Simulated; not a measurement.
A set of 12 reactions (ligand exchange), with CCSD(T)/CBS values in kJ/mol:

| reaction | ΔE |
| --- | --- |
| `F[SiH2]C1=C[SiH2]1` + `[NH2][AlH2]` → `F[SiH2][NH][AlH2]` + `C1=C[SiH2]1` | -53.0 |
| `BB(F)OC` + `OC[SiH](F)F` → `BOC[SiH](F)F` + `COBF` | -181.1 |
| `O/C=C(\Cl)[SiH2]O` + `N[SiH](O)O` → `O[SiH2]N[SiH](O)O` + `O/C=C\Cl` | -59.4 |
| `CC(C)[NH][AlH2]` + `O/C=N/[SiH3]` → `[AlH2][O]/C=N\[SiH3]` + `CC(C)N` | -20.3 |
| `[SiH3][O][In]([Cl])[O][SiH3]` + `C[SeH]` → `C[Se][SiH3]` + `[OH][In]([Cl])[O][SiH3]` | 39.5 |
| `N=[CH][AlH2]` + `OB1CC1` → `[AlH2][O]B1CC1` + `C=N` | -158.1 |
| `BC=O` + `N=C(O)Cl` → `BOC(=N)Cl` + `C=O` | -108.6 |
| `CS[SiH](N)[SiH3]` + CH₃OH → `CO[SiH](N)[SiH3]` + CH₃SH | -35.1 |
| `[AlH2][O][SiH3]` + `[OH][Al]([Cl])[Br]` → `[SiH3][O][Al]([Cl])[Br]` + `[OH][AlH2]` | -0.2 |
| `CC[O][Hf]([Cl])([N](C)C)[N](C)C` + `CNC` → `C[N](C)[Hf]([Cl])([N](C)C)[N](C)C` + `CCO` | 69.3 |
| `C=C([SiH3])[SiH2][SiH3]` + `OC(O)=S` → `OC(=S)O[SiH3]` + `C=C([SiH3])[SiH3]` | -92.9 |
| `[SiH3]OC[TeH]` + `N=C(O)F` → `N=C(F)O[SiH3]` + `OC[TeH]` | 20.1 |

Program: an electronic-structure code. Geometries: PBE0-D4/def2-TZVP. ΔE: electronic, gas phase. CCSD(T)/CBS adds triple-zeta CCSD(T) − MP2 to the extrapolated MP2 energy (def2 sets, frozen cores). This one scheme is used for every species. Double bonds are as drawn, so ΔE can hold a change between cis and trans. Functionals use def2-TZVPP. B3LYP here is the variant with VWN-RPA as its local correlation; programs differ in this. Elements past krypton have def2 core potentials. For Br, Hf, In, Se, Te outer-core shells are correlated without core-valence functions, which leaves a few kJ/mol of doubt a bond. Scalar relativity is left out up to krypton. Each species was taken in one conformer, which may not be the lowest.

Problem. Give the mean, mean absolute and largest difference (level minus CCSD(T)/CBS, kJ/mol) for: PBE0-D4, B3LYP-D4, ωB97X-V, ωB97M-V, PBE, B3LYP, HF/def2-TZVPP, MP2/def2-TZVPP, CCSD(T)/def2-TZVPP, HF/def2-QZVPP, MP2/def2-QZVPP, HF/CBS(def2), MP2/CBS(def2), CCSD/CBS(def2). (An estimate is asked.)

Solution. The program gave:
```csv
level,mean,mean absolute,largest
PBE0-D4,4.7,6.5,18.3
B3LYP-D4,0.8,2.5,5.9
ωB97X-V,1.4,2.4,6.7
ωB97M-V,0.3,2.1,4.4
PBE,6.6,9.8,23.9
B3LYP,0.6,3.6,10.3
HF/def2-TZVPP,-4.3,12.5,26.4
MP2/def2-TZVPP,-1.4,2.6,-7.6
CCSD(T)/def2-TZVPP,-0.4,1.8,5.3
HF/def2-QZVPP,-4.9,13.5,28.7
MP2/def2-QZVPP,-1.4,2.3,-8.3
HF/CBS(def2),-4.9,13.6,29.0
MP2/CBS(def2),-1.0,2.7,-7.9
CCSD/CBS(def2),-0.6,2.1,3.8
```

The largest T1 diagnostic in the set is 0.021, for `BC=O` (customary mark 0.02).

CCSD(T)/CBS is a level of theory with its own doubt, and the functionals carry their triple-zeta basis error, so these figures describe this set and don't rank the functionals.

Wall times of runs on species here (4 to 29 atoms): PBE0-D4/def2-TZVPP single point (48 runs), 0.35 to 18 s each on 2 to 11 threads, plus one NVIDIA H100 GPU for 6 of the runs; B97M-V/def2-TZVPP single point (36 runs), 0.9 to 31 s each on 2 to 11 threads, plus one NVIDIA H100 GPU for 3 of the runs; PBE0-D4/def2-TZVP relaxation (48 runs), 2.7 s to 3.7 min each on 2 to 11 threads, plus one NVIDIA H100 GPU for 7 of the runs; PBE0-D4/def2-TZVP vibrational analysis (33 runs), 4 s to 4.5 min each on 2 to 4 threads, plus one NVIDIA H100 GPU for one of the runs. They ran on various AMD EPYC, Arm Neoverse and Intel Xeon processors (where recorded). Some hosts and some GPUs were shared, so the times are rough. The program was a development build.
